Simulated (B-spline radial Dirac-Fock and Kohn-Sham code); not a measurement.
## Subshell photoionisation cross sections of Fr⁺ against photon energy

System: francium as Fr⁺, configuration [Xe] 4f14 5d10 6s2 6p6.

Level of theory: the independent-particle Dirac-Slater model, thresholds from Dirac-Fock; a radial B-spline solver. Values are in kb; a dash marks an energy below the computed threshold. Values for outer subshells far above threshold carry numerical ripple of a few per cent.

| hν (eV) | 2s | 2p1/2 | 3d5/2 | 6p1/2 | 6p3/2 |
| --- | --- | --- | --- | --- | --- |
| 80 | – | – | – | 255 | 228 |
| 141 | – | – | – | 50.4 | 77.0 |
| 150 | – | – | – | 43.1 | 70.5 |
| 264 | – | – | – | 12.3 | 37.0 |
| 600 | – | – | – | 3.87 | 13.0 |
| 1000 | – | – | – | 2.11 | 6.13 |
| 3080 | – | – | 346 | 0.467 | 0.968 |
| 4490 | – | – | 122 | 0.255 | 0.478 |
| 4650 | – | – | 110 | 0.240 | 0.446 |
| 6000 | – | – | 51.9 | 0.152 | 0.265 |
| 22162.9 | 4.28 | 6.91 | 0.654 | 0.00985 | 0.0124 |
| 36700 | 1.63 | 1.81 | 0.101 | 0.00284 | 0.00317 |
| 39600 | 1.40 | 1.47 | 0.0755 | 0.00234 | 0.00256 |
| 59318.2 | 0.587 | 0.471 | 0.0160 | 0.000807 | 0.000795 |
| 100000 | 0.176 | 0.104 | 0.00210 | 0.000193 | 0.000165 |
| 108000 | 0.146 | 0.0832 | 0.00155 | 0.000155 | 0.000130 |

At 108000 eV the multipoles beyond E1 give 12.3 % of 2s, 31.8 % of 2p1/2, 57.3 % of 3d5/2, 30.4 % of 6p1/2, 34.4 % of 6p3/2.
